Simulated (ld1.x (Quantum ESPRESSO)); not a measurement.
The numbers below are computed, except where a source is named.
## Pseudopotentials across the periodic table

Generated with ld1.x 7.5 (TM, RRKJ, ultrasoft, PAW), atompaw 4.2 or ONCVPSP 4.0.1. The cutoff is in Ry: for ld1.x and atompaw files where the sum of valence levels is converged to 10 mRy in a Bessel basis, for ONCV files where the hardest occupied wave has 1 mHa per electron of residual kinetic energy. The error is the largest all-electron minus pseudo excitation energy over each file’s own test configurations (ionisations up to +4, promotions, holes and added fractions of an electron), all of which were solved. The labels leave out finer settings (local radius, basis sizes, second energies), which also bear on the numbers. Spin-polarised tests are not counted. The rows are a selection from randomly drawn settings: files with unsolved tests, undetermined cutoffs or missed reference levels are left out.

A true bound ghost makes a file unfit for plane-wave use even where its test errors are small: the radial tests pick states by their node count and pass the ghost by.

```tsv
element	potential	cutoff (Ry)	largest error (meV)	bound ghosts
As	PAW, PW91, scalar-relativistic, rc 1.75/1.60 (sp), local smoothed, core correction yes, reference 4s2 4p3	10	-527	none
Sn	TM, BLYP, fully relativistic, rc 1.65/2.35/2.55 (spd), local s, core correction yes, reference 5s2 5p2	30	-294	d5/2
Pt	PAW, LDA (PZ), scalar-relativistic, rc 2.20/2.75/1.80 (spd), local smoothed, core correction yes, reference 5d8.5 6s0 6p0	35	-31	none
Po	TM semilocal, PBE, scalar-relativistic, rc 1.90/2.55/2.00 (spd), local d, core correction yes, reference 6s2 6p4	30	-176	none
```

Fill in the row for O: TM, PBEsol, non-relativistic, rc 0.75/1.45 (sp), local s, core correction yes, reference 2s2 2p1.

cutoff 120 Ry, largest error +779 meV, bound ghosts: none.

Fill in the row for Ru: TM, LDA (PZ), scalar-relativistic, rc 2.35/2.75/1.80 (spd), local s, core correction yes, reference 4d7.5 5s0.5 5p0.

cutoff 50 Ry, largest error -2165 meV, bound ghosts: none.

Fill in the row for Ge: ultrasoft, PBE, fully relativistic, rc 1.85/2.20 (sp), local smoothed, core correction yes, reference 4s2 4p1.

cutoff 8 Ry, largest error -224 meV, bound ghosts: none.

Run times: 7 timed runs behind this needed 1.2 to 3.1 s of wall time each (median 1.7 s), on one thread (processor not recorded).
